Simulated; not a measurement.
C₃H₉CeO₃⁺, that is Ce(OMe)3 with one electron fewer. Charge 1, multiplicity 3. Geometry PBE-D4/def2-SVP, that of the neutral doublet; atoms count from 1.

```xyz
16

Ce    0.9304    0.5500    0.7691
O     1.0255    1.4649   -1.1369
C     0.8632    1.8813   -2.4544
H     1.7903    1.7282   -3.0608
H     0.6102    2.9684   -2.5233
H     0.0435    1.3278   -2.9759
O     1.2738   -1.5254    0.5744
C     1.2502   -2.8919    0.3172
H     2.0825   -3.4274    0.8376
H     1.3558   -3.1191   -0.7725
H     0.2988   -3.3708    0.6580
O    -0.9831    0.8460    1.6141
C    -2.3296    0.8837    1.9586
H    -2.7968    1.8730    1.7280
H    -2.4874    0.7011    3.0509
H    -2.9274    0.1102    1.4158
```

In the def2 sets Ce takes a core potential; there is no spin–orbit coupling. With an open 4f shell the SCF may have ended on a state above the lowest. At PBE0-D4/def2-TZVP a singlet of charge 1 lies 1.40 eV below the triplet at the same geometry.

Estimate the Mulliken populations from the PBE0/def2-TZVP orbitals of the program.


| atom | charge (e) | spin (α − β) | d electrons |
| --- | --- | --- | --- |
| Ce1 | 1.48 | 0.96 | 11.02 |
| O2 | -0.43 | 0.29 | – |
| C3 | -0.22 | 0.00 | – |
| H4 | 0.16 | 0.00 | – |
| H5 | 0.18 | 0.05 | – |
| H6 | 0.16 | 0.03 | – |
| O7 | -0.44 | 0.27 | – |
| C8 | -0.22 | 0.00 | – |
| H9 | 0.17 | 0.03 | – |
| H10 | 0.15 | 0.00 | – |
| H11 | 0.17 | 0.04 | – |
| O12 | -0.44 | 0.26 | – |
| C13 | -0.22 | 0.00 | – |
| H14 | 0.16 | 0.01 | – |
| H15 | 0.18 | 0.05 | – |
| H16 | 0.15 | 0.01 | – |
Mulliken values depend strongly on the basis.

Where does the spin sit?

Summed by element: Ce 0.96, O 0.82, C 0.01, H 0.22, of 2 unpaired in all. Largest on single atoms: Ce1 0.96, O2 0.29, O7 0.27.

And the Mayer bond orders between heavy atoms (over 0.3)?

Ce1–O2 0.77 (2.12 Å); Ce1–O7 0.79 (2.11 Å); Ce1–O12 0.79 (2.11 Å); O2–C3 0.98 (1.39 Å); O7–C8 0.98 (1.39 Å); O12–C13 0.97 (1.39 Å).
